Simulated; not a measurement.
The gradient vanishes at this geometry of SbF2Cl (point group C2v).

```xyz
4

Sb    -0.6360     0.0000     0.0000
F     -0.5138     0.0000     1.9718
F     -0.5138     0.0000    -1.9718
Cl     1.6636     0.0000     0.0000
```
Charge 0, spin multiplicity 1.

Question: A frequency calculation with PBE0/def2-TZVP with def2 ECPs, restricted follows. What does it show?

Answer: First-order saddle, 187i cm⁻¹. Harmonic wavenumbers (cm⁻¹): 187i, 171, 206, 387, 537, 542. The lowest imaginary mode moves mainly F2, F3. Stepping along it and relaxing lowers the energy by 38.1 kcal/mol: the bonds are kept, in a shape that is pyramidal, angles summing to 287° (that point against this one: F–Sb 1.89 against 1.98 Å; sorted bond angles differing by up to 79°), and the point group is then Cs (minimum).
